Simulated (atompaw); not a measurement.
**protactinium (Pa): PAW (atompaw) pseudisation with LDA (PW92), scalar-relativistic reference atom.**

atompaw 4.2.0.5 input, output lines left out:

```
Pa 91
LDA-PW scalarrelativistic loggrid 2001 logderivrange -9 5 351
7 7 6 5 0 0
7 1 0
6 2 1.5
5 3 1.5
0 0 0
c
c
c
c
c
v
v
c
c
c
c
v
v
c
c
v
v
c
v
3
2.90 2.35 2.30 2.10
n
n
n
y
0.5
n
custom polynom2 7 10 vanderbiltortho sinc
bessel
1.95
2.10
2.40
2.90
1.30
2.90
2.15
2.90
```

All-electron outer shells of the reference configuration (LDA (PW92), scalar-relativistic, ld1.x):

| shell | level (eV) | outermost node (bohr) | outermost maximum (bohr) |
| --- | --- | --- | --- |
| 5s | -296.90 | 0.38 | 0.65 |
| 5p | -198.99 | 0.41 | 0.71 |
| 5d | -95.14 | 0.43 | 0.82 |
| 6s | -47.23 | 0.80 | 1.37 |
| 6p | -23.51 | 0.90 | 1.65 |
| 7s | -4.50 | 1.78 | 3.45 |
| 5f | -3.85 | 0.45 | 1.11 |
| 6d | -2.87 | 1.10 | 2.43 |
| 7p | -1.28 | 2.24 | 4.90 |

(1) Estimate the cutoffs (Ry, on a coarse ladder) from which the occupation-weighted sum of valence levels, in a spherical-Bessel basis at the reference potential, stays within 10 and 1 mRy of its value at 400 Ry.

(2) Does the potential have ghost states?

(3) Is the overlap operator S = 1 + Σ q|β⟩⟨β| positive definite (Bessel basis up to 400 Ry)?

(4) Which valence shell sets the plane-wave cutoff?

Results:

(1) over 300 Ry and over 300 Ry.

(2) Ghost state, extra bound levels that the all-electron valence spectrum of the same l lacks: p at -0.68 eV. A true bound ghost makes a file unfit for plane-wave use. The logarithmic derivative shows an extra or strongly shifted pseudo pole above the reference energy (p near -0.06 Ry).

(3) Yes: its lowest eigenvalue is 0.22 (s channel).

(4) 5d: its level needs over 300 Ry to come within 1 mRy, against 25 Ry for 6p.

The atompaw run behind this took 21 s (wall time) on one thread (processor not recorded).
